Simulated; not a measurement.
Reactions of CH$_{6}$GeSSi, SMILES `[SiH3][C](=S)[GeH3]`.

Isolated molecules relaxed with PBE0-D4/def2-TZVP; ΔE leaves out vibrations. CCSD(T)/CBS adds triple-zeta CCSD(T) − MP2 to the extrapolated MP2 energy (def2 sets, frozen cores). This one scheme is used for every species. For Ge, Se outer-core shells are correlated without core-valence functions, which leaves a few kJ/mol of doubt a bond. Scalar relativity is left out up to krypton. One conformer a species, not always the lowest. Close contacts that the SMILES don't draw, and that count in the energies: S···B 2.10 Å in `BC([SiH3])=S`.

Task: Order these by ΔE at CCSD(T)/CBS, lowest first. (Estimate.)
A. `[SiH3][C](=S)[GeH3]` + `[BH2][AlH][S]C` → `C[S][AlH][GeH3]` + `BC([SiH3])=S`
B. `[SiH3][C](=S)[GeH3]` + CH₄ → `C[C](=S)[GeH3]` + SiH₄
C. `[SiH3][C](=S)[GeH3]` + CH₃OH → `COC([SiH3])=S` + GeH₄
D. `[SiH3][C](=S)[GeH3]` + `ClB[SeH]` → `[SiH3][Se]BCl` + `S=[CH][GeH3]`
E. `[SiH3][C](=S)[GeH3]` → `[SiH3][CH]1[S][GeH2]1`
F. `[SiH3][C](=S)[GeH3]` + `[NH2][GeH3]` → `[GeH3][NH][GeH3]` + `[SiH3]C=S`

Result: A (-28.5 kcal/mol), E (-22.1 kcal/mol), D (-14.1 kcal/mol), F (-4.1 kcal/mol), C (+2.2 kcal/mol), B (+5.6 kcal/mol).

Largest T1 diagnostic: 0.020, for `BC([SiH3])=S`.

Wall-clock times of runs on species here (5 to 11 atoms): PBE0-D4/def2-TZVP relaxation (17 runs), 0.85 s to 1.7 min each; PBE0-D4/def2-TZVP vibrational analysis (12 runs), 1.7 s to 3.2 min each. They ran on 2 to 4 threads of various Arm Neoverse and Intel Xeon processors (where recorded). Some hosts were shared with other jobs. The program was a development build.
